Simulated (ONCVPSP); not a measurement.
## Np: ONCV pseudisation with PBE, scalar-relativistic reference atom.

Np, optimised norm-conserving Vanderbilt (ONCV), made with ONCVPSP 4.0.1 (PBE, scalar-relativistic). Core [Xe] 4f14 5d10, reference 5f4 6s2 6p6 6d1 7s1 (charge +1). Waves: 6s+7s: rc 2.70 bohr, ncon 4, nbas 9, qcut 4.9 1/bohr, 2 projectors; 6p: rc 2.30 bohr, ncon 4, nbas 7, qcut 5.7 1/bohr, 2 projectors, debl 1.4 Ha; 6d: rc 4.00 bohr, ncon 4, nbas 8, qcut 3.7 1/bohr, 1 projector; 5f: rc 1.65 bohr, ncon 4, nbas 9, qcut 10.8 1/bohr, 2 projectors, debl 0.8 Ha. Local part: polynomial inside 1.35 bohr (lpopt 5, dvloc0 -1 Ha). Core correction: Teter function, fcfact 2.75, rcfact 1.45.

Poles of the logarithmic derivatives, all-electron (AE) and pseudo (PS). Narrow ghost or core levels that the grid stepped over were put in at their known energies. s: poles at -2.0, 1.6 (AE) and -3.6, -2.0, 1.5 (PS) Ha. p: poles at -0.5, 4.8 (AE) and -0.5, 4.9 (PS) Ha. d: poles at -0.2, 1.2, 3.5 (AE) and -0.2, 0.7, 1.4, 3.8 (PS) Ha. f: poles at 0.5 (AE) and 0.5 (PS) Ha. Test radii: s 2.74, p 2.33, d 4.07, f 1.68 bohr.

* Cutoffs needed: 43 Ha and 49 Ha (the cutoffs (Ha) at which the residual kinetic energy of the hardest occupied pseudo-wave falls to 1 and 0.1 mHa per electron)
* Ghost test: ghosts flagged at negative energy: s at -97.8 eV; GHOST(+) flagged for d at 17.5 eV, p at 31.4 eV; a true bound ghost makes a file unfit for plane-wave use
* Largest excitation error: -94 meV (all-electron minus pseudo) for 5f5 6s2 6p6 6d0 7s1, out of 4 test configurations
* rms error of d²Exc/dni dnj: 5.42 mHa without and 1.97 mHa with the model core

The ONCVPSP run behind this needed 6.7 s of wall time on one thread (processor not recorded).
